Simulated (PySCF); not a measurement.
**Substituent chemical shifts**

Parent skeleton `[NH2:1][SiH:2]1[CH:3]=[CH:4][CH2:5][O:6]1`; one hydrogen on atom 1 is replaced by X. Hydrogens on one atom are averaged.

Computational details: GIAO PBE0/pcSseg-1 shieldings, GFN2-xTB geometry, in PySCF (gas phase, a single conformation, non-relativistic).

Shifts are taken against calculated references (same method and geometry level): $^{15}$N (σref 267.73) vs NH3; $^{29}$Si (σref 349.16) and $^{13}$C (σref 186.93) and $^{1}$H (σref 31.72) against TMS; H2O for $^{17}$O (σref 336.08).

Question: Give δ (ppm) for X = CHO, cPr, C2H5, nPr, COCH3, CH3, allyl, iPr, cBu.

Answer: 
```tsv
X	SMILES	N1	Si2	C3	C4	C5	O6	H(Si2)	H(C3)	H(C4)
CHO	O=CN[Si@@H]1C=CCO1	141.0	-4.9	132.8	160.6	77.2	35.4	5.80	6.50	7.35
cPr	C1=C[Si@H](NC2CC2)OC1	51.7	-2.0	134.3	157.4	77.1	35.7	5.80	6.38	7.15
C2H5	CCN[Si@@H]1C=CCO1	60.9	-3.2	135.1	159.6	74.9	40.1	5.37	6.21	7.22
nPr	CCCN[Si@@H]1C=CCO1	50.4	-3.4	135.3	159.8	75.0	40.8	5.36	6.20	7.24
COCH3	CC(=O)N[Si@H]1C=CCO1	137.4	-10.5	133.3	160.2	76.8	37.0	5.64	6.47	7.30
CH3	CN[Si@@H]1C=CCO1	34.2	-3.6	134.0	159.5	75.0	40.4	5.35	6.25	7.21
allyl	C=CCN[Si@@H]1C=CCO1	58.8	-3.4	134.7	160.0	75.0	41.6	5.39	6.23	7.26
iPr	CC(C)N[Si@@H]1C=CCO1	75.7	-5.9	134.8	159.6	74.7	41.2	5.38	6.24	7.23
cBu	C1=C[Si@@H](NC2CCC2)OC1	81.1	-7.0	134.8	159.3	75.3	39.3	5.31	6.19	7.20
```

Question: Which position responds most, and to which substituents?

Answer: N1: from 34.2 ppm with CH3 to 141.0 ppm with CHO.

Unscaled 17O shifts of doubly bonded oxygen tend to come out too high, by tens of ppm or more. Experimental scales use liquid or dissolved standards, which lie at an offset from isolated NH3 (liquid NH3: subtract about 20 ppm) and H2O (liquid H2O: subtract about 36 ppm).

Timing: 9 timed runs behind this (PBE0/pcSseg-1 NMR shielding; inputs of 15 to 23 atoms) took 49 s to 1.8 min of wall time each (median 74 s), on one thread of Arm Neoverse N1. The hosts were shared with other jobs, which can slow a run.
